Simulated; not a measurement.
Geometry optimisation of cis-HfMe2(amdMe)2 (C10H24HfN4).

```yaml
crystal:
  periodic: [false, false, false]
  atoms:
    - {symbol: Hf, position_ang: [0.820420, 0.002820, 0.848720]}
    - {symbol: C, position_ang: [0.609230, -0.368520, 3.059770]}
    - {symbol: H, position_ang: [-0.317360, -0.911810, 3.281330]}
    - {symbol: H, position_ang: [0.555740, 0.570160, 3.624660]}
    - {symbol: H, position_ang: [1.424130, -0.948590, 3.508720]}
    - {symbol: C, position_ang: [3.037070, 0.384590, 0.725970]}
    - {symbol: H, position_ang: [3.608750, -0.551270, 0.687990]}
    - {symbol: H, position_ang: [3.452860, 0.961300, 1.560570]}
    - {symbol: H, position_ang: [3.291000, 0.934810, -0.188720]}
    - {symbol: N, position_ang: [-1.402690, 0.476730, 0.620070]}
    - {symbol: C, position_ang: [-2.752020, -0.034170, 0.517410]}
    - {symbol: C, position_ang: [-1.160970, 1.755420, 0.386810]}
    - {symbol: C, position_ang: [-2.262060, 2.723290, 0.018290]}
    - {symbol: N, position_ang: [0.107100, 2.122400, 0.525690]}
    - {symbol: C, position_ang: [0.497610, 3.506970, 0.352380]}
    - {symbol: H, position_ang: [-3.451830, 0.510440, 1.163670]}
    - {symbol: H, position_ang: [-2.740370, -1.078780, 0.829590]}
    - {symbol: H, position_ang: [-3.136580, 0.008030, -0.511270]}
    - {symbol: H, position_ang: [-2.800420, 3.021330, 0.918130]}
    - {symbol: H, position_ang: [-2.969360, 2.250820, -0.659920]}
    - {symbol: H, position_ang: [-1.864880, 3.613900, -0.458660]}
    - {symbol: H, position_ang: [1.557860, 3.585260, 0.593610]}
    - {symbol: H, position_ang: [-0.055340, 4.179700, 1.019320]}
    - {symbol: H, position_ang: [0.359090, 3.854620, -0.680330]}
    - {symbol: N, position_ang: [0.542320, -2.120010, 0.129020]}
    - {symbol: C, position_ang: [0.308730, -3.499060, 0.504800]}
    - {symbol: C, position_ang: [0.482970, -1.761070, -1.148210]}
    - {symbol: C, position_ang: [0.198810, -2.765370, -2.241600]}
    - {symbol: N, position_ang: [0.683200, -0.475430, -1.378510]}
    - {symbol: C, position_ang: [0.583360, 0.056870, -2.720660]}
    - {symbol: H, position_ang: [-0.657360, -3.871110, 0.140740]}
    - {symbol: H, position_ang: [0.310890, -3.554180, 1.593330]}
    - {symbol: H, position_ang: [1.094400, -4.169500, 0.131060]}
    - {symbol: H, position_ang: [-0.872130, -2.962000, -2.289070]}
    - {symbol: H, position_ang: [0.707960, -3.703470, -2.032940]}
    - {symbol: H, position_ang: [0.527830, -2.399090, -3.209140]}
    - {symbol: H, position_ang: [0.684120, 1.140960, -2.656710]}
    - {symbol: H, position_ang: [-0.383250, -0.169940, -3.188720]}
    - {symbol: H, position_ang: [1.381140, -0.317050, -3.377180]}
basis:
  gaussian: {orbitals: def2-SVP}
hamiltonian: {xc: pbe, dispersion: d4}
scf: {lower_state_search: "off"}
output: {orbitals: {seedname: orbitals}}
relax: {f_tol: 0.03, max_steps: 70}
```

```sh
$ dft run in.yaml --threads 2 --pin off --events-out ev --progress --plain --max-ram 20480MiB --backend cuda --devices 0, --max-vram 18GiB
```

Output, abridged:

```
Functional definition: PBE
mean field -17996.92222118 eV, -661.3746928762 hartree, gradient 2.5e-6 eV, S^2 0.000000; 0 other end points of the search recorded, 0 dependent functions left out
relax step   1: F+E_penalty+E_count = -17998.05303168 eV  Δ(F+E_penalty+E_count) = +0.000e0 eV  max|allowed force component| = 1.061e0 eV/Å  Δτ_max = 0.0000 Å  (26 SCF iters, accepted)
mean field -17997.26496203 eV, -661.3872883704 hartree, gradient 1.2e-6 eV, S^2 0.000000; 0 other end points of the search recorded, 0 dependent functions left out
relax step   2: F+E_penalty+E_count = -17998.38395107 eV  Δ(F+E_penalty+E_count) = -3.309e-1 eV  max|allowed force component| = 4.679e-1 eV/Å  Δτ_max = 0.1937 Å  (28 SCF iters, accepted)
mean field -17997.34742175 eV, -661.3903187089 hartree, gradient 2.8e-6 eV, S^2 0.000000; 0 other end points of the search recorded, 0 dependent functions left out
relax step   3: F+E_penalty+E_count = -17998.46490512 eV  Δ(F+E_penalty+E_count) = -8.095e-2 eV  max|allowed force component| = 2.736e-1 eV/Å  Δτ_max = 0.1946 Å  (29 SCF iters, accepted)
mean field -17997.38133702 eV, -661.3915650723 hartree, gradient 1.2e-6 eV, S^2 0.000000; 0 other end points of the search recorded, 0 dependent functions left out
relax step   4: F+E_penalty+E_count = -17998.50005010 eV  Δ(F+E_penalty+E_count) = -3.514e-2 eV  max|allowed force component| = 3.212e-1 eV/Å  Δτ_max = 0.1729 Å  (24 SCF iters, accepted)
mean field -17997.41510459 eV, -661.3928060075 hartree, gradient 2.3e-6 eV, S^2 0.000000; 0 other end points of the search recorded, 0 dependent functions left out
relax step   5: F+E_penalty+E_count = -17998.53011171 eV  Δ(F+E_penalty+E_count) = -3.006e-2 eV  max|allowed force component| = 3.626e-1 eV/Å  Δτ_max = 0.1546 Å  (29 SCF iters, accepted)
mean field -17997.42610178 eV, -661.3932101469 hartree, gradient 3.0e-6 eV, S^2 0.000000; 0 other end points of the search recorded, 0 dependent functions left out
relax step   6: F+E_penalty+E_count = -17998.54109537 eV  Δ(F+E_penalty+E_count) = -1.098e-2 eV  max|allowed force component| = 1.162e-1 eV/Å  Δτ_max = 0.0878 Å  (22 SCF iters, accepted)
mean field -17997.42914402 eV, -661.3933219471 hartree, gradient 1.9e-6 eV, S^2 0.000000; 0 other end points of the search recorded, 0 dependent functions left out
relax step   7: F+E_penalty+E_count = -17998.54297296 eV  Δ(F+E_penalty+E_count) = -1.878e-3 eV  max|allowed force component| = 9.277e-2 eV/Å  Δτ_max = 0.0318 Å  (22 SCF iters, accepted)
mean field -17997.43453835 eV, -661.3935201851 hartree, gradient 1.0e-6 eV, S^2 0.000000; 0 other end points of the search recorded, 0 dependent functions left out
relax step   8: F+E_penalty+E_count = -17998.54544800 eV  Δ(F+E_penalty+E_count) = -2.475e-3 eV  max|allowed force component| = 4.541e-2 eV/Å  Δτ_max = 0.0459 Å  (22 SCF iters, accepted)
mean field -17997.43771986 eV, -661.3936371035 hartree, gradient 2.1e-6 eV, S^2 0.000000; 0 other end points of the search recorded, 0 dependent functions left out
relax step   9: F+E_penalty+E_count = -17998.54710248 eV  Δ(F+E_penalty+E_count) = -1.654e-3 eV  max|allowed force component| = 7.568e-2 eV/Å  Δτ_max = 0.0559 Å  (21 SCF iters, accepted)
mean field -17997.44192543 eV, -661.3937916553 hartree, gradient 1.2e-6 eV, S^2 0.000000; 0 other end points of the search recorded, 0 dependent functions left out
relax step  10: F+E_penalty+E_count = -17998.54878636 eV  Δ(F+E_penalty+E_count) = -1.684e-3 eV  max|allowed force component| = 1.159e-1 eV/Å  Δτ_max = 0.1110 Å  (22 SCF iters, accepted)
mean field -17997.44518995 eV, -661.3939116242 hartree, gradient 2.8e-6 eV, S^2 0.000000; 0 other end points of the search recorded, 0 dependent functions left out
relax step  11: F+E_penalty+E_count = -17998.55118031 eV  Δ(F+E_penalty+E_count) = -2.394e-3 eV  max|allowed force component| = 9.470e-2 eV/Å  Δτ_max = 0.0386 Å  (21 SCF iters, accepted)
mean field -17997.44941074 eV, -661.3940667353 hartree, gradient 1.8e-6 eV, S^2 0.000000; 0 other end points of the search recorded, 0 dependent functions left out
relax step  12: F+E_penalty+E_count = -17998.55461920 eV  Δ(F+E_penalty+E_count) = -3.439e-3 eV  max|allowed force component| = 6.961e-2 eV/Å  Δτ_max = 0.0665 Å  (20 SCF iters, accepted)
mean field -17997.45421634 eV, -661.3942433377 hartree, gradient 1.3e-6 eV, S^2 0.000000; 0 other end points of the search recorded, 0 dependent functions left out
relax step  13: F+E_penalty+E_count = -17998.55766606 eV  Δ(F+E_penalty+E_count) = -3.047e-3 eV  max|allowed force component| = 1.380e-1 eV/Å  Δτ_max = 0.1366 Å  (21 SCF iters, accepted)
mean field -17997.45596121 eV, -661.3943074606 hartree, gradient 1.2e-6 eV, S^2 0.000000; 0 other end points of the search recorded, 0 dependent functions left out
relax step  14: F+E_penalty+E_count = -17998.55842155 eV  Δ(F+E_penalty+E_count) = -7.555e-4 eV  max|allowed force component| = 1.633e-1 eV/Å  Δτ_max = 0.1106 Å  (21 SCF iters, accepted)
mean field -17997.45848683 eV, -661.3944002756 hartree, gradient 3.0e-6 eV, S^2 0.000000; 0 other end points of the search recorded, 0 dependent functions left out
relax step  15: F+E_penalty+E_count = -17998.56164041 eV  Δ(F+E_penalty+E_count) = -3.219e-3 eV  max|allowed force component| = 1.128e-1 eV/Å  Δτ_max = 0.0167 Å  (21 SCF iters, accepted)
mean field -17997.46140397 eV, -661.3945074785 hartree, gradient 2.3e-6 eV, S^2 0.000000; 0 other end points of the search recorded, 0 dependent functions left out
relax step  16: F+E_penalty+E_count = -17998.56450191 eV  Δ(F+E_penalty+E_count) = -2.862e-3 eV  max|allowed force component| = 5.435e-2 eV/Å  Δτ_max = 0.0438 Å  (21 SCF iters, accepted)
mean field -17997.46563987 eV, -661.3946631448 hartree, gradient 1.7e-6 eV, S^2 0.000000; 0 other end points of the search recorded, 0 dependent functions left out
relax step  17: F+E_penalty+E_count = -17998.56875194 eV  Δ(F+E_penalty+E_count) = -4.250e-3 eV  max|allowed force component| = 8.508e-2 eV/Å  Δτ_max = 0.1411 Å  (22 SCF iters, accepted)
mean field -17997.46765824 eV, -661.3947373188 hartree, gradient 1.2e-6 eV, S^2 0.000000; 0 other end points of the search recorded, 0 dependent functions left out
relax step  18: F+E_penalty+E_count = -17998.57033205 eV  Δ(F+E_penalty+E_count) = -1.580e-3 eV  max|allowed force component| = 2.582e-1 eV/Å  Δτ_max = 0.1990 Å  (25 SCF iters, accepted)
mean field -17997.47153926 eV, -661.3948799436 hartree, gradient 2.5e-6 eV, S^2 0.000000; 0 other end points of the search recorded, 0 dependent functions left out
relax step  19: F+E_penalty+E_count = -17998.57557162 eV  Δ(F+E_penalty+E_count) = -5.240e-3 eV  max|allowed force component| = 1.583e-1 eV/Å  Δτ_max = 0.0248 Å  (22 SCF iters, accepted)
mean field -17997.46798693 eV, -661.3947493976 hartree, gradient 2.6e-6 eV, S^2 0.000000; 0 other end points of the search recorded, 0 dependent functions left out
[...]
mean field -17997.50456961 eV, -661.3960937865 hartree, gradient 2.5e-6 eV, S^2 0.000000; 0 other end points of the search recorded, 0 dependent functions left out
relax step  29: F+E_penalty+E_count = -17998.62432659 eV  Δ(F+E_penalty+E_count) = -6.463e-3 eV  max|allowed force component| = 1.099e-1 eV/Å  Δτ_max = 0.0298 Å  (22 SCF iters, accepted)
mean field -17997.50121401 eV, -661.3959704704 hartree, gradient 1.6e-6 eV, S^2 0.000000; 0 other end points of the search recorded, 0 dependent functions left out
relax step  30: F+E_penalty+E_count = -17998.62089269 eV  Δ(F+E_penalty+E_count) = +3.434e-3 eV  max|allowed force component| = 1.673e-1 eV/Å  Δτ_max = 0.0617 Å  (22 SCF iters, rejected (line search))
mean field -17997.50618662 eV, -661.3961532103 hartree, gradient 1.3e-6 eV, S^2 0.000000; 0 other end points of the search recorded, 0 dependent functions left out
relax step  31: F+E_penalty+E_count = -17998.62740389 eV  Δ(F+E_penalty+E_count) = -3.077e-3 eV  max|allowed force component| = 4.515e-2 eV/Å  Δτ_max = 0.0299 Å  (23 SCF iters, accepted)
mean field -17997.50756019 eV, -661.3962036883 hartree, gradient 1.3e-6 eV, S^2 0.000000; 0 other end points of the search recorded, 0 dependent functions left out
relax step  32: F+E_penalty+E_count = -17998.62952778 eV  Δ(F+E_penalty+E_count) = -2.124e-3 eV  max|allowed force component| = 5.517e-2 eV/Å  Δτ_max = 0.0687 Å  (21 SCF iters, accepted)
mean field -17997.50797413 eV, -661.3962189004 hartree, gradient 1.6e-6 eV, S^2 0.000000; 0 other end points of the search recorded, 0 dependent functions left out
relax step  33: F+E_penalty+E_count = -17998.63115940 eV  Δ(F+E_penalty+E_count) = -1.632e-3 eV  max|allowed force component| = 9.559e-2 eV/Å  Δτ_max = 0.1058 Å  (21 SCF iters, accepted)
mean field -17997.50848034 eV, -661.3962375031 hartree, gradient 2.1e-6 eV, S^2 0.000000; 0 other end points of the search recorded, 0 dependent functions left out
relax step  34: F+E_penalty+E_count = -17998.63196084 eV  Δ(F+E_penalty+E_count) = -8.014e-4 eV  max|allowed force component| = 6.542e-2 eV/Å  Δτ_max = 0.0272 Å  (22 SCF iters, accepted)
mean field -17997.50953337 eV, -661.3962762011 hartree, gradient 1.3e-6 eV, S^2 0.000000; 0 other end points of the search recorded, 0 dependent functions left out
relax step  35: F+E_penalty+E_count = -17998.63337175 eV  Δ(F+E_penalty+E_count) = -1.411e-3 eV  max|allowed force component| = 3.377e-2 eV/Å  Δτ_max = 0.0914 Å  (22 SCF iters, accepted)
mean field -17997.51001486 eV, -661.3962938958 hartree, gradient 2.2e-6 eV, S^2 0.000000; 0 other end points of the search recorded, 0 dependent functions left out
relax step  36: F+E_penalty+E_count = -17998.63394145 eV  Δ(F+E_penalty+E_count) = -5.697e-4 eV  max|allowed force component| = 3.773e-2 eV/Å  Δτ_max = 0.0524 Å  (21 SCF iters, accepted)
mean field -17997.51024952 eV, -661.3963025192 hartree, gradient 1.2e-6 eV, S^2 0.000000; 0 other end points of the search recorded, 0 dependent functions left out
relax step  37: F+E_penalty+E_count = -17998.63383263 eV  Δ(F+E_penalty+E_count) = +1.088e-4 eV  max|allowed force component| = 6.585e-2 eV/Å  Δτ_max = 0.0983 Å  (21 SCF iters, rejected (line search))
mean field -17997.51070601 eV, -661.3963192950 hartree, gradient 2.9e-6 eV, S^2 0.000000; 0 other end points of the search recorded, 0 dependent functions left out
relax step  38: F+E_penalty+E_count = -17998.63465311 eV  Δ(F+E_penalty+E_count) = -7.117e-4 eV  max|allowed force component| = 2.985e-2 eV/Å  Δτ_max = 0.0482 Å  (21 SCF iters, accepted)
mean field -17997.51101049 eV, -661.3963304844 hartree, gradient 2.7e-6 eV, S^2 0.000000; 0 other end points of the search recorded, 0 dependent functions left out
relax step  39: F+E_penalty+E_count = -17998.63510575 eV  Δ(F+E_penalty+E_count) = -4.526e-4 eV  max|allowed force component| = 3.931e-2 eV/Å  Δτ_max = 0.0922 Å  (21 SCF iters, accepted)
mean field -17997.51157481 eV, -661.3963512227 hartree, gradient 2.1e-6 eV, S^2 0.000000; 0 other end points of the search recorded, 0 dependent functions left out
relax step  40: F+E_penalty+E_count = -17998.63525080 eV  Δ(F+E_penalty+E_count) = -1.451e-4 eV  max|allowed force component| = 5.989e-2 eV/Å  Δτ_max = 0.0233 Å  (22 SCF iters, accepted)
mean field -17997.51154346 eV, -661.3963500709 hartree, gradient 2.0e-6 eV, S^2 0.000000; 0 other end points of the search recorded, 0 dependent functions left out
relax step  41: F+E_penalty+E_count = -17998.63547743 eV  Δ(F+E_penalty+E_count) = -2.266e-4 eV  max|allowed force component| = 1.814e-2 eV/Å  Δτ_max = 0.0132 Å  (23 SCF iters, accepted)
Total energy: -17998.63555253 eV, -661.4376566421 hartree
Atom 0 at     0.348134    -0.161586     0.614916 Å, force     0.000481     0.002531     0.010080 eV/Å
Atom 1 at    -0.487414    -1.133758     2.486817 Å, force    -0.004541    -0.002645    -0.000574 eV/Å
Atom 2 at    -1.355491    -1.805987     2.293915 Å, force     0.001909     0.001495     0.000384 eV/Å
Atom 3 at    -0.819757    -0.400601     3.257947 Å, force     0.000813     0.000007    -0.001466 eV/Å
Atom 4 at     0.294622    -1.766550     2.969764 Å, force    -0.000583     0.001581    -0.001979 eV/Å
Atom 5 at     2.237266     0.643767     1.523032 Å, force     0.003120     0.005558    -0.000680 eV/Å
Atom 6 at     2.753480    -0.145859     2.116374 Å, force    -0.001566     0.002780    -0.002532 eV/Å
Atom 7 at     2.058593     1.502787     2.209595 Å, force     0.002342    -0.006992    -0.006028 eV/Å
Atom 8 at     2.957499     0.996914     0.749092 Å, force    -0.002464    -0.001319     0.005603 eV/Å
Atom 9 at    -1.652683     0.879214     0.581728 Å, force     0.003402     0.007537     0.002418 eV/Å
Atom 10 at    -2.953053     0.741670     1.187368 Å, force     0.001694     0.000619    -0.005172 eV/Å
Atom 11 at    -1.139553     2.078889     0.249934 Å, force    -0.017993     0.000023     0.003436 eV/Å
Atom 12 at    -1.903355     3.367189     0.437660 Å, force     0.004777    -0.008580    -0.002894 eV/Å
Atom 13 at     0.112848     1.986149    -0.200139 Å, force     0.010186     0.004597    -0.004006 eV/Å
Atom 14 at     0.937883     3.125443    -0.509537 Å, force    -0.007181    -0.000725     0.003680 eV/Å
Atom 15 at    -3.053327     1.286676     2.157003 Å, force     0.000450    -0.001693     0.000343 eV/Å
Atom 16 at    -3.149573    -0.326885     1.398197 Å, force    -0.001701    -0.000635    -0.000723 eV/Å
Atom 17 at    -3.772528     1.103745     0.523175 Å, force     0.001581     0.000547     0.002344 eV/Å
Atom 18 at    -2.061032     3.559330     1.519572 Å, force    -0.001031     0.000165    -0.000575 eV/Å
Atom 19 at    -2.909072     3.292340    -0.022440 Å, force     0.001878     0.001149     0.001797 eV/Å
Atom 20 at    -1.375584     4.235266     0.004423 Å, force     0.000363    -0.001295    -0.000399 eV/Å
Atom 21 at     1.885349     2.777874    -0.967390 Å, force    -0.000705     0.003652     0.002009 eV/Å
Atom 22 at     1.217699     3.729285     0.387279 Å, force    -0.000670    -0.003306    -0.007675 eV/Å
Atom 23 at     0.460613     3.819208    -1.240414 Å, force     0.005322    -0.005331     0.005483 eV/Å
Atom 24 at     0.982177    -2.209556    -0.058271 Å, force    -0.000572    -0.006228     0.006852 eV/Å
Atom 25 at     1.370590    -3.495989     0.461763 Å, force    -0.001975     0.005523    -0.011211 eV/Å
Atom 26 at     0.746387    -1.987961    -1.363749 Å, force     0.000612     0.002544    -0.007661 eV/Å
Atom 27 at     0.921298    -3.051098    -2.417709 Å, force    -0.001434    -0.001564     0.003803 eV/Å
Atom 28 at     0.331222    -0.739241    -1.588672 Å, force     0.006954    -0.018138    -0.002041 eV/Å
Atom 29 at    -0.008082    -0.201670    -2.879611 Å, force     0.001309    -0.003592     0.003880 eV/Å
Atom 30 at     0.631803    -4.301115     0.233552 Å, force     0.007351     0.007773     0.000413 eV/Å
Atom 31 at     1.453997    -3.436077     1.564081 Å, force    -0.000763     0.001249    -0.001934 eV/Å
Atom 32 at     2.359386    -3.839540     0.074172 Å, force    -0.007995     0.002205     0.002456 eV/Å
Atom 33 at     0.194090    -3.873270    -2.250468 Å, force     0.008072     0.008238    -0.001923 eV/Å
Atom 34 at     1.932328    -3.501706    -2.348597 Å, force    -0.009616     0.005480    -0.001218 eV/Å
Atom 35 at     0.773842    -2.655196    -3.438340 Å, force    -0.000480    -0.003951     0.003933 eV/Å
Atom 36 at    -0.242720     0.874336    -2.761026 Å, force     0.000191    -0.000155     0.000473 eV/Å
Atom 37 at    -0.902314    -0.688495    -3.336647 Å, force     0.000966     0.002894     0.001214 eV/Å
Atom 38 at     0.824401    -0.277940    -3.618338 Å, force    -0.002502    -0.001998     0.000091 eV/Å
Dipole moment:    -0.251809     0.065212    -0.644733 e Å
Checks for a lower state left out: stability, starts, cluster_reference, orbital_swaps, neighbouring_geometries, increment
```

It took 2.8 min on 2 threads of AMD EPYC 7R13 on a shared host and a share (18 GiB) of an NVIDIA H100 80GB HBM3.

In the def2 sets Hf takes a core potential; there is no spin–orbit coupling. The relaxation made no stability test and no search for a lower SCF solution.
